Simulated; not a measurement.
# Energy profile

The step: CH₃ClSi ([CH3][Si][Cl]) + HCl → SiCl₂ + CH₄; bonds formed: Si1–Cl4, C2–H3; bonds broken: Si1–C2, H3–Cl4 (atoms numbered as in the saddle structure below).

```
atom    x (Å)    y (Å)    z (Å)
 Si1  -0.1793   1.3705  -0.3434
  C2   0.7268  -0.4242  -0.0466
  H3  -0.4546  -0.0835   0.8645
 Cl4  -1.4572   0.6476   1.6415
 Cl5  -1.5701   0.6811  -1.7642
  H6   1.1221  -0.4498  -1.0697
  H7   1.5653  -0.3353   0.6464
  H8   0.2468  -1.4064   0.0715
```

Electronic energies by CCSD(T) at an estimated basis limit (MP2 extrapolated from triple and quadruple zeta, plus CCSD(T) − MP2 in triple zeta), on PBE0-D4/def2-TZVP structures; CH4Cl2Si, singlet; no counterpoise correction. Computed with an electronic-structure code (basis: def2-TZVPP and def2-QZVPP); correlated methods freeze the cores. Extrapolation: Hartree–Fock as exp(−7.88 √X), correlation as X^−2.97.

Task: Give the profile in kJ/mol, counted from the separated reactants. (Judge from chemistry; the value comes from the calculation.)

Result: The calculation gives:
```csv
point,kJ/mol
"separated: CH3ClSi (linked as [CH3][Si][Cl]; Si1, C2, Cl5, H6, H7, H8; singlet) + HCl (H3, Cl4; singlet)",0.0
start structure,-13.6
saddle,48.3
end structure,-147.1
"separated: SiCl2 (linked as [Cl][Si][Cl]; Si1, Cl4, Cl5; singlet) + CH4 (C2, H3, H6, H7, H8; singlet)",-141.1
```

The T1 diagnostic stays at or below 0.013. The restricted Hartree–Fock reference is unstable towards an unrestricted one at one or more of these structures.

For scale, one of the runs: CCSD(T)/def2-TZVPP, 213 basis functions (an equivalent command: `dft run in.yaml --threads 4`). The run took 53 s on 4 CPU threads (shared host), with 2.8 GiB of host memory at its peak.
